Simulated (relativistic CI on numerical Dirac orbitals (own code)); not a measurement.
## Inner-shell lines of Og LXXXIX

Computed by Dirac-Coulomb-Breit CI, KLI orbitals optimised for each configuration, model QED (radiative potential, 1s self-energy scaled to tabulated hydrogen-like ionisation energies up to Z = 110 and extrapolated), valence Slater integrals scaled by 0.9 (own radial code, finite nucleus).

CI space (outside the closed core 1s2 2p6 3s2 3p6 3d10): 2s²4s², 2s4s²4p, 2s4s²5p, 2s4s4p5p, 2s²4s4p, 2s4s4p². Levels of other configurations are missing.

The table holds the strongest lines. The upper levels have an inner-shell vacancy. Auger decay, open to those above the ionisation limit, is not computed, and radiative decays to configurations outside the model are missing too. Absolute energies can be off by a few tenths of a per cent, and at this charge the scaling can make term splittings too narrow, so close lines can change order. LS names give the leading component, which can be well under half, for lower levels too. Brackets number the levels in order of energy.

```
 E (eV)              Upper             Lower   A (s⁻¹)  gA (s⁻¹)
44017.9    2s4s4p² ⁵P1 [8]  2s²4s4p ³P°1 [3]  1.44e+15  4.32e+15
44023.2   2s4s4p² ⁵P2 [12]  2s²4s4p ³P°2 [4]  7.19e+14  3.59e+15
44024.9   2s4s4p² ³D2 [15]  2s²4s4p ¹P°1 [5]  4.06e+14  2.03e+15
44025.7   2s4s²4p ³P°1 [6]    2s²4s² ¹S0 [1]  1.46e+15  4.37e+15
44033.8    2s4s4p² ⁵P1 [8]  2s²4s4p ³P°0 [2]  7.26e+14  2.18e+15
44035.9   2s4s4p² ³P1 [13]  2s²4s4p ³P°2 [4]  1.21e+15  3.63e+15
44037.0   2s4s4p² ¹P1 [17]  2s²4s4p ¹P°1 [5]  1.34e+15  4.01e+15
44038.1   2s4s4p² ³D3 [14]  2s²4s4p ³P°2 [4]  1.44e+15  1.01e+16
44042.4    2s4s4p² ³P0 [9]  2s²4s4p ³P°1 [3]  2.02e+15  2.02e+15
44047.7   2s4s4p² ¹D2 [18]  2s²4s4p ¹P°1 [5]  9.81e+14  4.90e+15
44053.0   2s4s4p² ³D2 [15]  2s²4s4p ³P°2 [4]  5.75e+14  2.88e+15
45380.2   2s4s4p² ³D2 [15]  2s²4s4p ³P°1 [3]  6.05e+14  3.03e+15
45391.3  2s4s²4p ¹P°1 [11]    2s²4s² ¹S0 [1]  6.74e+14  2.02e+15
45402.2   2s4s4p² ¹P1 [23]  2s²4s4p ¹P°1 [5]  8.57e+14  2.57e+15
45405.6   2s4s4p² ³P2 [21]  2s²4s4p ³P°2 [4]  8.75e+14  4.37e+15
47764.7  2s4s4p5p ³D2 [30]  2s²4s4p ³P°1 [3]  6.29e+14  3.14e+15
47791.6  2s4s²5p ³P°1 [26]    2s²4s² ¹S0 [1]  6.43e+14  1.93e+15
47796.3  2s4s4p5p ³D3 [45]  2s²4s4p ³P°2 [4]  6.48e+14  4.54e+15
47809.0  2s4s4p5p ³P1 [46]  2s²4s4p ³P°2 [4]  5.40e+14  1.62e+15
47810.6  2s4s4p5p ³D2 [51]  2s²4s4p ¹P°1 [5]  5.20e+14  2.60e+15
```

Run time: the calculation behind this took 0.27 s (wall time) on one thread (processor not recorded).
